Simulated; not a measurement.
The numbers below are computed, except where a source is named.
Species: the tantalum ion Ta4+. Configuration: [Xe] 4f14 5d1.

Code: a radial shooting solver on a logarithmic mesh with Libxc functionals. Model: scalar-relativistic Kohn-Sham, PBEsol, spin-polarised, spherical densities, finite nucleus; open shells are filled with parallel spins first (spin-orbit coupling, left out, can overturn this in heavy ions); Fermi nuclear charge, rms radius 5.3507 fm.

Energy parts (Ry):
total: -31189.2562
kinetic: 34254.4821
electron-nucleus: -76813.4082
Hartree: 11988.1286
exchange-correlation: -618.4587

Orbitals (lengths in bohr, moments of r in powers of bohr; r(max) is where P^2 peaks):
orbital	occ.	eigenvalue (Ry)	r(max)	<r>
1s down	1	-4951.169	0.01168	0.01867
1s up	1	-4951.168	0.01168	0.01867
2s up	1	-853.3358	0.06688	0.07898
2s down	1	-853.3319	0.06688	0.07898
2p up	3	-748.4777	0.05477	0.07058
2p down	3	-748.4746	0.05477	0.07058
3s up	1	-197.8660	0.1887	0.2049
3s down	1	-197.8651	0.1887	0.2049
3p up	3	-166.6646	0.1866	0.2049
3p down	3	-166.6635	0.1866	0.2049
3d up	5	-130.1883	0.1519	0.1856
3d down	5	-130.1859	0.1519	0.1856
4s up	1	-42.79455	0.4290	0.4589
4s down	1	-42.79159	0.4290	0.4589
4p up	3	-32.55512	0.4496	0.4879
4p down	3	-32.55232	0.4496	0.4879
4d up	5	-19.43565	0.4615	0.5233
4d down	5	-19.43212	0.4615	0.5232
5s up	1	-8.46672	0.9871	1.092
5s down	1	-8.42692	0.9856	1.089
5p up	3	-5.95565	1.118	1.264
5p down	3	-5.90132	1.115	1.259
4f up	7	-4.93047	0.4410	0.6357
4f down	7	-4.92094	0.4409	0.6337
5d up	1	-3.05740	1.458	1.727
5d down	0	-2.98454	1.450	1.725
6s up	0	-2.71429	2.334	2.517
6s down	0	-2.64661	2.343	2.519
6p up	0	-2.10115	2.776	2.970

The highest occupied level is 5d up at -41.598 eV. Summed over all electrons, <r^2> = 30.09 bohr^2, which gives a Langevin (diamagnetic) susceptibility term of -23.8 x 10^-6 cm^3/mol.

The run behind this took 0.33 s (wall time) on one thread (processor not recorded).
